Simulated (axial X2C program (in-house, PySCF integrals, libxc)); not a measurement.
**Low determinants of DsCl at the PBE0 level, spin-free**

All values were computed with an in-house relativistic program for diatomic molecules. Spin-free means the one-electron spin-free X2C Hamiltonian. Basis: Ds dyall-cv3z [14s16p12d9f4g], Cl dyall-av3z [9s8p3d2f] (cores contracted in-house); Gaussian nuclei, density fitting, unrestricted open shells. Masses: Ds 281 u (mass number), Cl 34.969 u.

Search at 2.270 Å (vertical energies from the lowest determinant):

| ΔE (eV) | state | electrons beyond evenly filled partner blocks | electrons in σ, π, δ, φ |
| --- | --- | --- | --- |
| 0.00 | M_S = 1/2, Λ = 2 | δ+α, δ+β, δ-α | 44 52 23 8 |
| 0.28 | M_S = 1/2, Λ = 1 | π+α, π+β, π-α | 44 51 24 8 |
| 0.63 | M_S = 3/2, Λ = 3 | σα, π+α, π+β, π-α, δ+α, δ+β, δ-α | 45 51 23 8 |
| 0.73 | M_S = 3/2, Λ = 1 | σα, π+α, π-α, π-β, δ+α, δ+β, δ-α | 45 51 23 8 |
| 1.02 | M_S = 1/2, Λ = 3 | σβ, π+α, π+β, π-α, δ+α, δ+β, δ-α | 45 51 23 8 |
| 1.12 | M_S = 1/2, Λ = 1 | σβ, π+α, π-α, π-β, δ+α, δ+β, δ-α | 45 51 23 8 |
| 1.27 | M_S = 1/2, Λ = 0 | σα | 43 52 24 8 |

Lowest determinant, M_S = 1/2, Λ = 2 (beyond evenly filled blocks: δ+α, δ+β, δ-α): Re = 2.221 Å, ωe = 431.5 cm⁻¹.

The determinant in row 2 of the search, M_S = 1/2, Λ = 1 (beyond evenly filled blocks: π+α, π+β, π-α), was followed along the bond at PBE0; measured from the minimum of the lowest determinant it gives:

Te = 0.143 eV (1151 cm⁻¹), Re = 2.145 Å, ωe = 472.8 cm⁻¹.

(1) Compare the bond of the determinant in row 2 with that of the lowest one.

The search compares states at one distance, so a state with another bond length can lie lower; it is not exhaustive and yields mostly the lowest determinant of each block pattern, so other components and higher states of one pattern are missing. These are energies of single determinants, not of spin-adapted states; PBE0 term energies can be off by some tenths of an eV, and the functional has no current term. The lowest determinant need not be the ground state where others lie within half an eV. Spin–orbit coupling is large for these atoms, so the spin-free order is a model. Row 1 is spin-contaminated (⟨S²⟩ = 0.76 against 0.75), so its values are not those of a pure state.

## Answers

(1) At PBE0 its Re is 0.076 Å shorter and its force constant, which goes as ωe², is 1.20 times that of the lowest determinant. T0 ≈ Te + Δωe/2 = 1151 + (21) = 1172 cm⁻¹.

Time and hardware: 3 timed runs behind this (inputs of 2 atoms) needed 18 to 71 s of wall time each, on one thread of Intel Xeon at 2.3 GHz. The hosts were shared, so the times are rough.
